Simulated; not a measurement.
Program: an electronic-structure code. Geometries: PBE0-D4/def2-TZVP. ΔE: electronic, gas phase. CCSD(T)/CBS is the MP2 limit (def2-TZVPP, def2-QZVPP) plus CCSD(T) − MP2 in def2-TZVPP, frozen cores. This one scheme is used for every species. Each species was taken in one conformer, which may not be the lowest.

Consider the ligand exchange at a B–C bond: `O=CB(O)O` + `OB(O)O` → `OB(O)OB(O)O` + `C=O`.

| species | SCS-MP2/def2-TZVPP energy (Eh) |
| --- | --- |
| `O=CB(O)O` | -290.05043 |
| `OB(O)O` | -252.10883 |
| `OB(O)OB(O)O` | -427.89203 |
| `C=O` | -114.30766 |

Problem. Work out ΔE.

Solution. ΔE = (-427.89203) + (-114.30766) − (-290.05043) − (-252.10883) = -0.04043 Eh = -25.4 kcal/mol. CCSD(T)/CBS gives -25.0 kcal/mol.

Largest T1 diagnostic among the species: 0.015.

In def2-TZVPP, CCSD(T) changes the Hartree–Fock value by +3.0 kcal/mol (the triples alone add +0.4 kcal/mol) and MP2 changes it by +2.9 kcal/mol. The D4 term adds −0.9 kcal/mol with B3LYP and −0.5 kcal/mol with PBE0; it sums over pairs of atoms, weighted by their polarisabilities, and B3LYP, whose exchange is more repulsive, gets the larger term. From PBE to PBE0 (25 % exact exchange), in def2-TZVPP and without D4, ΔE moves by −1.6 kcal/mol.

B3LYP here is the variant with VWN-RPA as its local correlation; programs differ in this.

Wall times of runs on species here (4 to 11 atoms): PBE0-D4/def2-TZVPP single point (4 runs), 0.35 to 4.1 s each; PBE0-D4/def2-TZVP vibrational analysis (3 runs), 4 s to 3.9 min each. They ran on 2 to 4 threads of AMD EPYC 7R13 or Intel Xeon 6975P-C (where recorded). Some hosts were shared, so the times are rough. The program was a development build.
